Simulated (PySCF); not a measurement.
C2H4BCl2N, neutral, multiplicity 1. Atoms are numbered in the order given.

```xyz
10

B      0.7045     0.6118     0.0000
H      0.8139     1.8159     0.0000
Cl     1.3259    -0.1673    -1.5555
Cl     1.3259    -0.1673     1.5555
C     -3.3934    -0.2044     0.0000
C     -1.9746     0.0980     0.0000
N     -0.8487     0.3289     0.0000
H     -3.6461    -0.7898     0.8971
H     -3.9757     0.7292     0.0000
H     -3.6461    -0.7898    -0.8971
```

Coordinates come from a B3LYP-D3(BJ)/def2-SVP optimisation. The structure was generated by enumeration; whether it is a known compound was not checked.

These are KT2/pcSseg-1 (PySCF) values and carry that method's errors.

GIAO shieldings, no solvent; atoms alike by connectivity are averaged. δ = σ(ref) − σ: ¹¹B against BF3 (σ = 89.8 ppm); ¹H against TMS (σ = 31.47 ppm); ³⁵Cl against HCl (σ = 945.4 ppm); ¹³C against TMS (σ = 185.1 ppm); ¹⁵N against NH3 (σ = 266.2 ppm), references at their B3LYP-D3(BJ)/def2-TZVP geometries, non-relativistic (without spin–orbit terms, shifts of atoms bonded to Cl or Br come out too high).

Computed chemical shifts:
```tsv
nucleus	atoms	count	δ (ppm)
¹¹B	B1	1	-15.0
¹H	H2	1	4.57
¹H	H8, H9, H10	3	2.70
³⁵Cl	Cl3, Cl4	2	89.8
¹³C	C6	1	111.4
¹³C	C5	1	5.1
¹⁵N	N7	1	219.7
```
